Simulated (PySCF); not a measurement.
An unknown shows these calculated signals:

1H NMR (400 MHz, computed): δ 7.17 (s, 1H), 3.84 (s, 3H), 2.29 (s, 3H), 2.18 (s, 3H).

13C{1H} NMR (computed): δ 141.1 (CH), 137.8 (C), 119.1 (C), 38.0 (CH3), 11.4 (CH3), 11.2 (CH3).

- NMR shieldings at PBE0/pcSseg-1/GIAO
- structure optimised with GFN2-xTB
- code: PySCF
- no relativistic terms, no solvent model, one computed conformer, fast rotation and ring inversion assumed for equivalent nuclei

Chemical shifts δ = σref − σ; 1H, 13C against TMS, all at this level.

Which of these does the molecule contain: an N-methyl group, a methoxy group, a three-membered ring, an aldehyde, a heteroaromatic ring?

Results:


- An N-methyl group: yes (δC 38.0; δH 3.84 (s)).
- A methoxy group: no.
- A three-membered ring: no.
- An aldehyde: no.
- A heteroaromatic ring: yes.

The data belong to `InChI=1S/C6H10N2/c1-5-4-7-8(3)6(5)2/h4H,1-3H3`; they needn't prove each group on their own.

Carbon signals by region: 3 in the sp2 and nitrile region (100–160 ppm), 3 below 50 ppm.

Shifts are as computed. Against solution values, carbons near 30 ppm lie about +3 ppm off and those near 130 ppm about +5 ppm. Of 1211 compounds with measured shifts, 218 miss one by over three times the rms of a fit or turn the order of signals round; such compounds aren't used in these exercises. No couplings were computed; multiplicities are counted from neighbouring protons, with m where these are inequivalent, close in shift, in a saturated or five-membered ring or joined by F or P, and br s for small geminal =CH2 splittings.

Time and hardware: the PBE0/pcSseg-1 NMR shielding run behind this (18 atoms in its input) needed 52 s (wall time) on one thread (processor not recorded).
